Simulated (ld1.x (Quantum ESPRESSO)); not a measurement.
PBE TM dataset for Rb (Z = 37), non-relativistic all-electron reference.

```
Element                 : Rb (Z = 37)
Generator               : ld1.x (Quantum ESPRESSO) 7.5
Type                    : norm-conserving Troullier–Martins (Kleinman–Bylander form)
Functional              : PBE
Relativity              : non-relativistic
Frozen core             : [Kr]
Valence charge          : 1
Reference configuration : 4d1 5s0 5p0
Partial waves           : 5s (bound, empty): rc 3.40 bohr; 4d (bound): rc 4.20 bohr; 5p (bound, empty): rc 3.40 bohr
Local potential         : the p channel
Core correction         : none
```

All-electron outer shells of the reference configuration (PBE, non-relativistic, ld1.x):

```
shell  level (eV)  outermost node (bohr)  outermost maximum (bohr)
   4s      -31.84                   0.63                      1.29
   4p      -17.07                   0.65                      1.44
   5s       -2.73                   1.82                      4.16
   5p       -1.29                   2.20                      6.61
   4d       -0.62                   0.70                      6.78
```

**Question.** Estimate the cutoffs (Ry, on a coarse ladder) from which the occupation-weighted sum of valence levels, in a spherical-Bessel basis at the reference potential, stays within 10 and 1 mRy of its value at 400 Ry.

**Answer.** 6 Ry and 8 Ry.

**Question.** Does the potential have ghost states?

**Answer.** Ghost state, extra bound levels that the all-electron valence spectrum of the same l lacks: s at -57.6 eV. A true bound ghost makes a file unfit for plane-wave use. The logarithmic derivative shows an extra or strongly shifted pseudo pole above the reference energy (p near 0.27 Ry).

**Question.** Tests: 4d0 5s1 5p0; 4d0 5s0.5 5p0; 4d0 5s0 5p1; 4d0.5 5s0.5 5p0. Which has the largest error in its energy relative to the reference configuration, and how large is it?

**Answer.** 4d0 5s1 5p0, with +101 meV (all-electron minus pseudo) on -2.14 eV.

The calculation behind this took 0.95 s of wall time on one thread (processor not recorded).
